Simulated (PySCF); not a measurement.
Spectrum to structure. Computed with TDDFT CAM-B3LYP/def2-SVPD, vertical, gas phase, core orbitals frozen in the response in PySCF. Geometries: PBE0-D3(BJ)/def2-SVP, one conformer each.

```
state  E (eV)  λ (nm)       f
   S1    4.52   274.5  0.0010
   S2    4.82   257.3   0.748
   S3    5.47   226.9   0.098
   S4    5.60   221.4   0.223
   S5    6.48   191.2  0.0025
   S6    6.80   182.3   0.137
```

Problem. Which candidate is it? All have the formula C8H11N.
A. `N([C@]12[C@@H]3[C@H]1[C@@H]3C=C2)(C)C`
B. `C=CC(=C)/C=C/C=N/C`
C. `Cc1ccc(CN)cc1`

Solution. B. Its S1, at 4.52 eV, is the lowest among the candidates; the nearest of the others has S1 at 5.26 eV. S1 is HOMO-1→LUMO (77%), HOMO-1→LUMO+1 (13%). Löwdin shares by element: HOMO carbon 62% or more (atoms not listed hold the other 38%); LUMO carbon 47% or more, nitrogen 14% (atoms not listed hold the other 39%). At the same level the other candidates give, for their lowest levels:
- `Cc1ccc(CN)cc1`: 5.26 eV (f 0.005); 5.87 eV (f 0.119); 6.35 eV (f 0.096); 6.55 eV (f 0.062); 6.62 eV (f 0.021); T1 3.98 eV; HOMO -7.90, LUMO 0.73 eV
- `CN(C)[C@@]12C=C[C@H]3[C@@H]1[C@H]32`: 5.68 eV (f 0.067); 5.80 eV (f 0.000); 6.22 eV (f 0.010); 6.52 eV (f 0.032); 6.66 eV (f 0.000); HOMO -7.62, LUMO 1.30 eV

The values belong to the conformer `[CH2:1]=[CH:2][C:3](=[CH2:4])/[CH:5]=[CH:6]/[CH:7]=[N:8]/[CH3:9]`: C1–C2–C3–C4 -154°, C2–C3–C5–C6 19°, C5–C6–C7–N8 -179°.
Triplets come from the Tamm–Dancoff approximation.

Timing: 3 timed runs behind this (TDDFT CAM-B3LYP/def2-SVPD; inputs of 20 atoms) took 3.2 to 7.4 min of wall time each, on one thread (processor not recorded).
